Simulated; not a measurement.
A nudged elastic band was laid between two geometries of H₅OSbSi (8 atoms, charge 0, multiplicity 1).

Theory: RKS PBE0-D4/def2-SVP.

| Item | Value |
| --- | --- |
| movable images | 7 |
| climbing image | yes |
| spring | 5.0 eV/Å² |
| optimiser | quadratic models (default) |
| start path | through a guess of the saddle point |
| force threshold | 0.03 eV/Å |
| iteration limit | 57 |
| end points | relaxed |

Initial state:

```xyz
8
Properties=species:S:1:pos:R:3
O -1.805 0.533 -0.780
Sb 0.124 0.604 -1.351
Si 0.807 -0.740 0.746
H -2.351 0.496 -1.574
H 0.492 2.079 -0.537
H 0.090 -0.214 1.944
H 2.285 -0.637 0.957
H 0.452 -2.177 0.539
```

Final state:

```xyz
8
Properties=species:S:1:pos:R:3
O -1.540 1.262 -0.456
Sb -0.333 -0.011 -1.444
Si 0.695 -0.809 0.787
H -2.370 1.324 -0.943
H 0.966 1.103 -1.653
H -0.269 -1.725 1.470
H 0.984 0.360 1.668
H 1.960 -1.561 0.515
```

Q: What changes between the two ends?

A: No bond is made or broken. The dihedral O1–Sb2–Si3–H7 goes from -165 to -44°. The two ends are copies of one structure, up to a mirror image or an exchange of like atoms.

Q: Give the energies along the band, and the barrier.

A: The run converged. The highest image is number 4 of 0 to 8, 5.1 kJ/mol above the ends, which have the same energy within 2 meV. A vibrational analysis at the climbing image gives one clearly imaginary mode, 107i cm⁻¹: a first-order saddle point.

```tsv
image	path coordinate (Å)	energy (kJ/mol)	dihedral O1–Sb2–Si3–H7 (°)
0	0.00	0.0	-165
1	0.47	0.7	-151
2	0.94	2.4	-136
3	1.41	4.2	-121
4	1.88	5.1	-106
5	2.38	4.4	-90
6	2.89	2.6	-74
7	3.40	0.7	-58
8	3.91	0.0	-44
```

Q: What is the geometry of the highest image?

A: 
```xyz
8
Properties=species:S:1:pos:R:3:forces:R:3
O -1.751 0.957 -0.544 0.02 0.00 0.00
Sb -0.102 0.243 -1.448 0.01 0.00 -0.01
Si 0.772 -0.808 0.762 -0.01 0.00 0.01
H -2.456 0.975 -1.201 -0.01 0.00 0.00
H 0.861 1.650 -1.197 0.00 0.00 0.00
H -0.373 -0.816 1.719 0.00 0.00 0.00
H 1.920 -0.044 1.339 0.00 0.00 0.00
H 1.220 -2.214 0.514 0.00 0.00 0.00
```

Q: What are the harmonic wavenumbers there?

A: 107i, 111, 177, 308, 435, 469, 593, 617, 671, 847, 924, 939, 945, 1926, 2217, 2232, 2246, 3883 cm⁻¹.

Time of the run: 3.8 min on 1 thread of Arm Neoverse V1, on a shared host, peak memory 0.18 GiB.
